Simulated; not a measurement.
`C[SiH](S)C=O` + `O[SiH3]` → `C[SiH](S)O[SiH3]` + `C=O`  (ligand exchange at the Si–C bond)

Computed with an electronic-structure code on PBE0-D4/def2-TZVP structures; ΔE is electronic, products minus reactants. CCSD(T)/CBS is the MP2 limit (def2-TZVPP, def2-QZVPP) plus CCSD(T) − MP2 in def2-TZVPP, frozen cores. This one scheme is used for every species. Functionals use def2-TZVPP. B3LYP here is the variant with VWN-RPA as its local correlation; programs differ in this. Each species was taken in one conformer, which may not be the lowest.

| level | ΔE (kcal/mol) | difference from CCSD(T)/CBS |
| --- | --- | --- |
| PBE-D4 | -27.9 | 4.6 |
| r2SCAN-D4 | -31.2 | 1.3 |
| B3LYP-D4 | -32.4 | 0.1 |
| ωB97M-V | -32.0 | 0.5 |
| PBE | -27.0 | 5.5 |
| r2SCAN | -31.0 | 1.5 |
| B3LYP | -30.9 | 1.6 |
| HF/def2-TZVPP | -36.6 | -4.1 |
| MP2/def2-TZVPP | -33.4 | -0.9 |
| SCS-MP2/def2-TZVPP | -33.8 | -1.3 |
| CCSD/def2-TZVPP | -33.4 | -0.9 |
| CCSD(T)/def2-TZVPP | -32.6 | -0.1 |
| HF/def2-QZVPP | -36.9 | -4.4 |
| MP2/def2-QZVPP | -33.4 | -0.9 |
| SCS-MP2/def2-QZVPP | -33.8 | -1.3 |
| MP2/CBS(def2) | -33.2 | -0.7 |
| CCSD(T)/CBS | -32.5 | 0 |

Largest T1 diagnostic among the species: 0.015.

From PBE to PBE0 (25 % exact exchange), in def2-TZVPP and without D4, ΔE moves by −2.4 kcal/mol. In def2-TZVPP, CCSD(T) changes the Hartree–Fock value by +3.9 kcal/mol (the triples alone add +0.7 kcal/mol) and MP2 changes it by +3.2 kcal/mol. The D4 term adds −1.5 kcal/mol with B3LYP and −0.8 kcal/mol with PBE0; it sums over pairs of atoms, weighted by their polarisabilities, and B3LYP, whose exchange is more repulsive, gets the larger term.

CCSD(T)/CBS has its own doubt, a few kJ/mol and more with outer-core shells, so smaller differences from it don't rank the levels.

Wall times of runs on species here (4 to 13 atoms): PBE-D4/def2-TZVPP single point (4 runs), 0.4 to 4.2 s each on 2 to 4 threads; B3LYP-D4/def2-TZVPP single point (4 runs), 0.5 to 10 s each on 2 to 4 threads; PBE0-D4/def2-TZVP vibrational analysis (2 runs), 4 to 22 s each on 2 threads; CCSD(T)/def2-TZVPP single point (4 runs), 1 s to 6.6 min each on 2 to 4 threads. The processor was Arm Neoverse V1 (where recorded). Some hosts were shared, and the program was a development build.
